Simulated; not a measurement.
Q: The actinium ion Ac+, configuration [Rn] 7s2. All-electron calculation, scalar-relativistic Kohn-Sham, BLYP, spin-polarised, spherical densities, point nucleus. Program: a radial shooting solver on a logarithmic mesh with Libxc functionals. Some entries of the table are withheld. Estimate them.

orbital,occ.,eigenvalue (Ry),<r^2> (bohr^2)
1s,2,-7874.707,0.0002866
2s,2,-1454.144,0.004303
2p,6,-1220.595,0.003790
3s,2,-362.9790,0.02758
3p,6,-297.6116,0.02926
3d,10,-238.1551,0.02431
4s,2,-90.55016,0.1286
4p,6,-69.18225,(1)
4d,10,(2),0.1639
4f,14,-22.60633,0.1688
5s,2,-19.81966,(3)
5p,6,-13.37208,0.7267
5d,10,-6.39019,1.050
6s,2,(4),2.838
6p,6,(5),(6)
7s,2,-0.67244,17.29

A: 
(1) 4p <r^2> (bohr^2): 0.1492
(2) 4d eigenvalue (Ry): -46.74630
(3) 5s <r^2> (bohr^2): 0.5693
(4) 6s eigenvalue (Ry): -3.48736
(5) 6p eigenvalue (Ry): -1.96812
(6) 6p <r^2> (bohr^2): 4.312

Cost: the calculation behind this took 0.38 s (wall time) on one thread (processor not recorded).
